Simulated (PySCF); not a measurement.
# Spinor energies of Lr(71+) (lawrencium, charge +71)

Start: [Ar] 3d10 4s2 4p2; 4p1/2 filled at m_j = -1/2, +1/2. Calculated with PySCF 2.14 in an even-tempered Gaussian basis (15 s from 15 bohr⁻², ratio 2.8; 14 p from 19 bohr⁻², ratio 2.8; 8 d from 34 bohr⁻², ratio 2.8; 4 f from 77 bohr⁻², ratio 3): generalised Hartree-Fock with the X2C-1e Hamiltonian and a Gaussian nucleus; one run each with spin-orbit coupling (SO) switched off, then screened by Boettger's factors.

```csv
spinor shell,electrons,"ε, spin-free (eV)","ε, screened SO (eV)",weight of nominal j (screened SO),"rms radius, screened SO (bohr)"
1s1/2,2,-158921.3,-158734.6,1.000,0.0127
2s1/2,2,-35118.5,-35052.1,1.000,0.0516
2p1/2,2,-28922.4,-34096.1,1.000,0.0426
2p3/2,4,-28922.4,-27245.8,1.000,0.0537
3s1/2,2,-12550.3,-12522.9,1.000,0.131
3p1/2,2,-10830.6,-12106.7,1.000,0.123
3p3/2,4,-10830.6,-10390.8,1.000,0.143
3d3/2,4,-9601.3,-9783.3,1.000,0.123
3d5/2,6,-9601.3,-9455.4,1.000,0.128
4s1/2,2,-6079.2,-6070.2,1.000,0.272
4p1/2,2,-5486.9,-5907.2,1.000,0.262
```

```tsv
quantity	spin-free	screened SO
E (hartree)	-32760.18651	-32973.89497
M_J	0	0
⟨J²⟩	2.000	0.000
⟨L²⟩	2.000	1.511
⟨S²⟩	2.000	1.511
```

Breit and QED terms are absent; they matter most for the inner s and p1/2 levels.

Densities and radii are taken from the X2C orbitals without a picture-change correction, which distorts them close to the nucleus.

Without spin-orbit coupling the j labels of p, d and f shells carry no meaning; the spin-free column gives the mean over the occupied spinors of each nl shell.

Time and hardware: of two timed runs behind this, the shorter took 8.9 s of wall time and the longer 17 s, on one thread of Arm Neoverse V1. The hosts were shared with other jobs. Work shared with other runs, such as the integrals, isn't counted.
